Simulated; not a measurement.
Si2+, 12 electrons, occupied as [He] 2s1 2p6 3s2 3p1 (not the ground configuration).

Method: scalar-relativistic Kohn-Sham, PBE, spin-polarised, spherical densities, finite nucleus; open shells are filled with parallel spins first; Fermi nuclear charge, rms radius 3.1224 fm; computed with a radial shooting solver on a logarithmic mesh with Libxc functionals.

Energy parts (eV):
| part | energy |
|---|---|
| total | -7716.284 |
| kinetic | 7736.697 |
| electron-nucleus | -18036.123 |
| Hartree | 3108.175 |
| exchange-correlation | -525.033 |

Orbitals (lengths in bohr, moments of r in powers of bohr; <r^-3> diverges for s and p1/2):
orbital,occ.,eigenvalue (eV),<r^2>,<r^-3>
1s up,1,-1836.352,0.01665,-
1s down,1,-1834.446,0.01666,-
2s up,1,-181.3985,0.3639,-
2s down,0,-177.6791,0.3674,-
2p up,3,-138.1264,0.3320,51.54
2p down,3,-134.7239,0.3353,51.50
3s up,1,-33.3244,3.726,-
3s down,1,-31.6807,3.798,-
3p up,1,-24.4726,4.673,4.956
3p down,0,-22.9626,4.830,4.919

The highest occupied level is 3p up at -24.473 eV. The configuration is held as typed, so some empty levels lie below it. The electron density at the nucleus is 1862 e/bohr^3 (large components only).

The run behind this took 0.16 s on one thread (processor not recorded).
